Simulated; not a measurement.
Computed with an electronic-structure code on PBE0-D4/def2-TZVP structures; ΔE is electronic, products minus reactants. CCSD(T)/CBS adds triple-zeta CCSD(T) − MP2 to the extrapolated MP2 energy (def2 sets, frozen cores). This one scheme is used for every species. DFT in def2-TZVPP. B3LYP here is the variant with VWN-RPA as its local correlation; programs differ in this. HSE06 is defined as in plane-wave codes. One conformer a species, not always the lowest.

Reaction (ligand exchange at the Al–N bond): `[CH3][Al]([F])[N]=C=O` + CH₃NH₂ → `C[NH][Al]([CH3])[F]` + `N=C=O`

```
             level  ΔE (kcal/mol)  difference from CCSD(T)/CBS
       LDA (SPW92)           10.3                         -3.0
         revPBE-D4           11.6                         -1.7
         r2SCAN-D4           12.9                         -0.4
            B97M-V           13.8                          0.5
           PBE0-D4           13.1                         -0.2
          B3LYP-D4           13.1                         -0.2
        r2SCANh-D4           13.3                          0.0
        r2SCAN0-D4           13.9                          0.6
          HSE06-D4           13.1                         -0.2
          BHLYP-D4           14.8                          1.5
      CAM-B3LYP-D4           13.4                          0.1
           ωB97X-V           13.4                          0.1
           ωB97M-V           13.2                         -0.1
            B2PLYP           13.7                          0.4
          PBE-QIDH           14.1                          0.8
               PBE           11.9                         -1.4
            revPBE           12.6                         -0.7
              BLYP           12.7                         -0.6
            r2SCAN           13.0                         -0.3
              PBE0           13.5                          0.2
           r2SCANh           13.4                          0.1
             HSE06           13.4                          0.1
             BHLYP           15.4                          2.1
         CAM-B3LYP           13.8                          0.5
           LC-ωPBE           13.5                          0.2
RPA@PBE/def2-TZVPP           12.6                         -0.7
       HF/def2-SVP           19.2                          5.9
      MP2/def2-SVP           14.2                          0.9
     CCSD/def2-SVP           14.6                          1.3
  CCSD(T)/def2-SVP           13.9                          0.6
     HF/def2-TZVPP           18.1                          4.8
    MP2/def2-TZVPP           13.6                          0.3
SCS-MP2/def2-TZVPP           13.9                          0.6
   CCSD/def2-TZVPP           14.1                          0.8
CCSD(T)/def2-TZVPP           13.4                          0.1
    MP2/def2-QZVPP           13.6                          0.3
SCS-MP2/def2-QZVPP           13.9                          0.6
      HF/CBS(def2)           18.0                          4.7
     MP2/CBS(def2)           13.5                          0.2
    CCSD/CBS(def2)           14.0                          0.7
       CCSD(T)/CBS           13.3                            0
```

Largest T1 diagnostic among the species: 0.018.

From BLYP to BHLYP (50 % exact exchange), in def2-TZVPP and without D4, ΔE moves by +2.6 kcal/mol. Leaving LDA and LC-ωPBE aside and taking each functional with its dispersion term where it has one, the values, not all of them listed here, spread over 3.3 kcal/mol, from PBE-D4 to BHLYP-D4. LDA lies −1.6 kcal/mol from PBE without D4.

CCSD(T)/CBS has its own doubt, a few kJ/mol and more with outer-core shells, so smaller differences from it don't rank the levels.

Wall times of runs on species here (4 to 12 atoms): revPBE-D4/def2-TZVPP single point (4 runs), 0.7 to 1 s each on 2 to 4 threads; LC-wPBE/def2-TZVPP single point (2 runs), 0.95 to 1.4 s each on 4 threads; B3LYP-D4/def2-TZVPP single point (4 runs), 1.5 to 2.2 s each on 2 to 4 threads; B97M-V/def2-TZVPP single point (4 runs), 2.5 to 3.7 s each on 2 to 4 threads; MP2/def2-QZVPP single point (3 runs), 4.9 to 16 s each on 2 to 4 threads; PBE0-D4/def2-TZVP vibrational analysis (4 runs), 16 to 68 s each on 2 to 4 threads. They ran on AMD EPYC 9R45 or Intel Xeon Platinum 8581C (where recorded). Some hosts were shared, so the times are rough. The program was a development build.
